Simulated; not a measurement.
Values are calculated unless marked as measured or tabulated.
Mc, configuration [Rn] 5f14 6d10 7s2 7p3 (a chosen configuration; the ground configuration is not known).

Level of theory: scalar-relativistic Kohn-Sham, OLYP, spin-polarised, spherical densities, finite nucleus; open shells are filled with parallel spins first (spin-orbit coupling, left out, can overturn this in heavy ions); Fermi nuclear charge, rms radius 6.1 fm (estimated from 0.836 A^(1/3) + 0.57 fm) (a radial shooting solver on a logarithmic mesh with Libxc functionals).

Energy parts (hartree):
part                        energy
total                  -50440.7325
kinetic                 68442.5879
electron-nucleus      -135919.2006
Hartree                 17769.2635
exchange-correlation     -733.3834

Orbitals (lengths in bohr, moments of r in powers of bohr; <r^-3> diverges for s and p1/2; r(max) is where P^2 peaks):
orbital  occ.  eigenvalue (hartree)    r(max)       <r>      <r^4>  <r^-3>
1s up       1             -7600.626  0.004878  0.009301  5.221e-08       -
1s down     1             -7600.625  0.004878  0.009301  5.221e-08       -
2s up       1             -1569.342   0.03247   0.03910  6.222e-06       -
2s down     1             -1569.341   0.03247   0.03910  6.222e-06       -
2p up       3             -1155.102   0.03070   0.04012  8.047e-06  132400
2p down     3             -1155.101   0.03070   0.04012  8.047e-06  132400
3s up       1             -423.7093   0.09459    0.1025  0.0002233       -
3s down     1             -423.7089   0.09459    0.1025  0.0002233       -
3p up       3             -313.6315    0.1042    0.1131  0.0003482   35260
3p down     3             -313.6310    0.1042    0.1131  0.0003482   35260
3d up       5             -250.6124   0.08662    0.1048  0.0002842    2966
3d down     5             -250.6120   0.08662    0.1048  0.0002842    2966
4s up       1             -122.8918    0.2099    0.2185   0.004147       -
4s down     1             -122.8912    0.2099    0.2185   0.004147       -
4p up       3             -87.31140    0.2376    0.2478   0.007010   10370
4p down     3             -87.31077    0.2376    0.2478   0.007010   10370
4d up       5             -63.36585    0.2406    0.2561   0.008546   825.4
4d down     5             -63.36521    0.2406    0.2561   0.008546   825.4
4f up       7             -41.63874    0.2021    0.2423   0.007617   193.9
4f down     7             -41.63812    0.2021    0.2423   0.007617   193.9
5s up       1             -32.90492    0.4168    0.4289    0.05855       -
5s down     1             -32.90379    0.4168    0.4289    0.05855       -
5p up       3             -20.96388    0.4816    0.5001     0.1102    3030
5p down     3             -20.96280    0.4816    0.5001     0.1102    3030
5d up       5             -12.14187    0.5286    0.5618     0.1853   215.2
5d down     5             -12.14044    0.5286    0.5618     0.1852   215.2
6s up       1              -6.49652    0.8161    0.8606     0.9433       -
6s down     1              -6.49369    0.8161    0.8608     0.9442       -
5f up       7              -4.13177    0.5762    0.6547     0.3986   38.34
5f down     7              -4.12989    0.5762    0.6547     0.3986   38.35
6p up       3              -3.15729    0.9929     1.076      2.394   653.9
6p down     3              -3.15674    0.9933     1.075      2.381   653.3
6d up       5              -0.79658     1.251     1.473      10.06   29.76
6d down     5              -0.78691     1.249     1.453      9.340   30.44
7s up       1              -0.68427     1.813     2.066      34.46       -
7s down     1              -0.64202     1.786     2.032      33.08       -
7p up       3              -0.16697     2.655     3.212      238.5   53.50
7p down     0              -0.11734     2.726     3.493      350.2   45.70

The highest occupied level is 7p up at -4.543 eV. The density falls to 0.001 e/bohr^3 at r = 4.85 bohr. The spin density at the nucleus is -210.5 e/bohr^3 (1s -6.2, 2s 2.6, 3s 1.2, 4s 0.1, 5s 1.3, 6s 8.7, 7s -218.2). Spin moment in Bohr magnetons: 3. The electron density at the nucleus is 5.389e+07 e/bohr^3 (large components only).

The run behind this took 0.53 s (wall time) on one thread (processor not recorded).
